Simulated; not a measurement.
Results of a calculation; reference values are marked as such.
Zn XXI, 10 electrons, occupied as [Ne].

Code: a radial shooting solver on a logarithmic mesh with Libxc functionals. Model: Dirac Kohn-Sham, AM05, spin-unpolarised, spherical densities, point nucleus.

Energy parts (hartree):
total: -1566.29570
kinetic: 1598.42972
electron-nucleus: -3401.16678
Hartree: 281.94418
exchange-correlation: -45.50283

Orbitals (lengths in bohr, moments of r in powers of bohr; <r^-3> diverges for s and p1/2):
| orbital | occ. | eigenvalue (hartree) | <r^-3> | <r^2> | small-component weight |
|---|---|---|---|---|---|
| 1s1/2 | 2 | -379.9176 | - | 0.003407 | 1.17e-02 |
| 2s1/2 | 2 | -71.36405 | - | 0.05797 | 2.32e-03 |
| 2p1/2 | 2 | -66.64302 | - | 0.04489 | 2.29e-03 |
| 2p3/2 | 4 | -65.73159 | 798.0 | 0.04626 | 2.26e-03 |
| 3s1/2 | 0 | -27.67565 | - | 0.3435 | 8.32e-04 |
| 3p1/2 | 0 | -26.19064 | - | 0.3267 | 8.08e-04 |
| 3p3/2 | 0 | -25.97513 | 189.5 | 0.3324 | 8.00e-04 |

The highest occupied level is 2p3/2 at -1788.6 eV. For comparison, the ionisation energy in NIST's Atomic Spectra Database is 1847 eV (semi-empirical). In exact Kohn-Sham theory the highest level is minus the ionisation energy, but local and semilocal functionals leave it too shallow, through self-interaction and a potential that decays too fast; potentials with the right tail come closer.

Time and hardware: the calculation behind this took 0.04 s of wall time on one thread (processor not recorded).
